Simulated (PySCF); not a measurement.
A series of related molecules.

All values: PBE0/pcSseg-1 (PySCF) at GFN2-xTB geometries, gas phase, one conformer each.

Problem. Rank by the lowest IAO charge on any atom, lowest value first.
A. `CC(C)[SiH2]CCC(F)(F)F`
B. `CC(C)[SiH2][SiH2]CC(F)(F)F`
C. `C[SiH2][C@H](C)[SiH2]CC(F)(F)F`
D. `CC[SiH2]CC(F)(F)F`

Solution. C (-0.716 e), D (-0.590 e), B (-0.573 e), A (-0.540 e).

Problem. Rank by HOMO–LUMO gap, lowest first.
A. `CC(C)[SiH2]CC(F)F`
B. `C[SiH2][C@H](C)[SiH2]CC(F)(F)F`
C. `[SiH2](C(C)C)CCC(F)(F)F`
D. `CC[SiH2]CC(F)(F)F`
E. `CC(C)[SiH2]CC(F)(F)Cl`
F. `CC(C)[SiH2][SiH2]CC(F)(F)F`

Solution. F (8.04 eV), E (8.70 eV), B (8.86 eV), C (9.04 eV), A (9.21 eV), D (9.51 eV).

All values together:

| SMILES | formula | μ (D) | HOMO (eV) | LUMO (eV) | lowest IAO charge (e) | highest IAO charge (e) | lowest Hirshfeld charge (e) | highest Hirshfeld charge (e) |
| --- | --- | --- | --- | --- | --- | --- | --- | --- |
| CC[SiH2]CC(F)(F)F | C4H9F3Si | 2.39 | -8.72 | 0.80 | -0.590 (C) | +0.809 (C) | -0.185 (C) | +0.343 (Si) |
| CC(C)[SiH2][SiH2]CC(F)(F)F | C5H13F3Si2 | 2.29 | -8.13 | -0.10 | -0.573 (C) | +0.806 (C) | -0.182 (C) | +0.256 (C) |
| CC(C)[SiH2]CC(F)(F)Cl | C5H11ClF2Si | 2.91 | -8.29 | 0.41 | -0.576 (C) | +0.746 (Si) | -0.184 (C) | +0.321 (Si) |
| CC(C)[SiH2]CC(F)F | C5H12F2Si | 2.71 | -8.26 | 0.95 | -0.576 (C) | +0.749 (Si) | -0.178 (C) | +0.337 (Si) |
| CC(C)S[SiH2]CC(F)(F)F | C5H11F3SSi | 2.96 | -7.06 | 0.10 | -0.587 (C) | +0.809 (C) | -0.183 (C) | +0.300 (Si) |
| CC(C)[SiH2]CCC(F)(F)F | C6H13F3Si | 2.60 | -8.21 | 0.83 | -0.540 (C) | +0.809 (C) | -0.163 (C) | +0.342 (Si) |
| C[SiH2][C@H](C)[SiH2]CC(F)(F)F | C5H13F3Si2 | 1.76 | -8.27 | 0.59 | -0.716 (C) | +0.808 (C) | -0.214 (C) | +0.341 (Si) |
| CC(C)(C)[SiH2]CC(F)(F)F | C6H13F3Si | 3.10 | -8.16 | 0.86 | -0.588 (C) | +0.810 (C) | -0.184 (C) | +0.328 (Si) |

Conformers: `[CH3:1][CH2:2][SiH2:3][CH2:4][C:5]([F:6])([F:7])[F:8]` with C1–C2–Si3–C4 176°, C2–Si3–C4–C5 72°; `[CH3:1][CH:2]([CH3:3])[SiH2:4][SiH2:5][CH2:6][C:7]([F:8])([F:9])[F:10]` with C1–C2–Si4–Si5 -53°, C2–Si4–Si5–C6 -50°, Si4–Si5–C6–C7 -57°; `[CH3:1][CH:2]([CH3:3])[SiH2:4][CH2:5][C:6]([F:7])([F:8])[Cl:9]` with C1–C2–Si4–C5 -60°, C2–Si4–C5–C6 -158°, Si4–C5–C6–F7 -176°; `[CH3:1][CH:2]([CH3:3])[SiH2:4][CH2:5][CH:6]([F:7])[F:8]` with C1–C2–Si4–C5 179°, C2–Si4–C5–C6 -169°, Si4–C5–C6–F7 -55°; `[CH3:1][CH:2]([CH3:3])[S:4][SiH2:5][CH2:6][C:7]([F:8])([F:9])[F:10]` with C1–C2–S4–Si5 -52°, C2–S4–Si5–C6 -168°, S4–Si5–C6–C7 -177°; `[CH3:1][CH:2]([CH3:3])[SiH2:4][CH2:5][CH2:6][C:7]([F:8])([F:9])[F:10]` with C1–C2–Si4–C5 -62°, C2–Si4–C5–C6 177°, Si4–C5–C6–C7 177°; `[CH3:1][SiH2:2][C@H:3]([CH3:4])[SiH2:5][CH2:6][C:7]([F:8])([F:9])[F:10]` with C1–Si2–C3–C4 -175°, Si2–C3–Si5–C6 -70°, C3–Si5–C6–C7 -59°; `[CH3:1][C:2]([CH3:3])([CH3:4])[SiH2:5][CH2:6][C:7]([F:8])([F:9])[F:10]` with C2–Si5–C6–C7 180°.

Timing: 8 timed runs behind this (PBE0/pcSseg-1 NMR shielding; inputs of 17 to 23 atoms) needed 39 s to 1.9 min of wall time each (median 93 s), on one thread of Arm Neoverse N1 or Arm Neoverse V1. The hosts were shared, so the times are rough.
